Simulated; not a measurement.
Dy II, 65 electrons, occupied as [Xe] 4f10 6s0.5 5f0.5 (fractional occupations, a model configuration). Calculated with a radial shooting solver on a logarithmic mesh with Libxc functionals: Dirac Kohn-Sham, LDA (Slater exchange, VWN5 correlation), spin-unpolarised, spherical densities, finite nucleus; open shells fill j = l - 1/2 first; Fermi nuclear charge, rms radius 5.2218 fm.

Normalised radial functions P(r) = r R(r) (large component), r in bohr:

```
   r/bohr * 6s1/2, o 5d3/2, + 5d5/2 (the largest magnitude, 0.646, reaches the edge; | marks zero, & curves that meet)
 0.002103                             &*
 0.002487                             &*
 0.002942                             &*
 0.003481                             & *
 0.004117                             & *
  0.00487                             & *
 0.005761                             & *
 0.006815                             & *
 0.008127                             & *
 0.009614                             & *
  0.01137                             & *
  0.01345                             & *
  0.01591                             & *
  0.01882                             &*
  0.02227                             &*
  0.02634                             *&
  0.03116                            *|&
  0.03716                           * |&
  0.04396                          *  | &
    0.052                         *   | +o
  0.06151                         *   |  &
  0.07276                          *  |   &
  0.08607                           * |    +o
   0.1018                             *     &
   0.1204                             | *    &
   0.1425                             |   *  &
   0.1699                             |    *&
    0.201                             |   &*
   0.2377                             |&*
   0.2812                          & *|
   0.3327                      & *    |
   0.3935                   & *       |
   0.4655                  &   *      |
   0.5507                    &    *   |
   0.6514                       +o    | *
   0.7768                             +o      *
   0.9189                             |      +o   *
    1.087                             |           * +o
    1.286                             |       *           +o
    1.521                             |*                      +o
    1.799                     *       |                         +o
    2.129             *               |                          &
    2.518      *                      |                        &
    2.979   *                         |                     &
    3.552    *                        |                o+
    4.201        *                    |            o+
     4.97              *              |        &
    5.879                   *         |    o+
    6.955                        *    |  &
    8.227                           * |&
    9.732                            *o+
    11.51                             &
    13.62                             &
    16.24                             &
    19.21                             &
    22.72                             &
    26.88                             &
     31.8                             &
```

6s1/2: eigenvalue -10.450 eV, 5 radial nodes at r = 0.0256, 0.101, 0.264, 0.614, 1.56 bohr, <r> = 3.57 bohr, 90 % of the charge inside 5.18 bohr. 5d3/2 (empty): eigenvalue -9.064 eV, 2 radial nodes at r = 0.245, 0.755 bohr, <r> = 2.59 bohr, 90 % of the charge inside 4.11 bohr. 5d5/2 (empty): eigenvalue -8.768 eV, 2 radial nodes at r = 0.250, 0.769 bohr, <r> = 2.66 bohr, 90 % of the charge inside 4.22 bohr.

Time and hardware: the run behind this took 0.22 s on one thread (processor not recorded).
